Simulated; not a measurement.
Hs IV, configuration [Rn] 5f13 6d4 7s2 (not the ground configuration). Calculated with a radial shooting solver on a logarithmic mesh with Libxc functionals: Dirac Kohn-Sham, LDA (Slater exchange, Perdew-Wang correlation), spin-unpolarised, spherical densities, finite nucleus; open shells are shared between the two j in proportion to 2j + 1; Fermi nuclear charge, rms radius 5.97 fm (estimated from 0.836 A^(1/3) + 0.57 fm).

Radial electron density D(r) = 4 pi r^2 rho(r):

r (bohr)  D(r) (e/bohr)
0.001838          104.7
0.002511          133.6
0.003403          160.9
0.004611          181.5
0.00625           189.0
0.008538          180.6
0.01157           164.8
0.01568           161.1
0.02142           184.1
0.02904           213.6
0.03935           208.8
0.05333           181.0
0.07286           196.4
0.09875           217.9
0.1338            168.7
0.1828            154.7
0.2478            162.9
0.3358            94.35
0.4551            66.12
0.6218            60.29
0.8427            36.44
1.142             19.38
1.56              9.020
2.114             3.896
2.866             1.222
3.884            0.1686
5.306          0.006037

D(r) has 5 maxima, at r = 0.00620, 0.0327, 0.0941, 0.223, 0.509 bohr, and minima at 0.0142, 0.0578, 0.162, 0.451 bohr, inside which lie 2.20, 10.66, 30.23, 63.97 electrons.

Cost: the calculation behind this needed 0.19 s of wall time on one thread of Arm Neoverse V2. The host was shared with other jobs, which can slow a run.
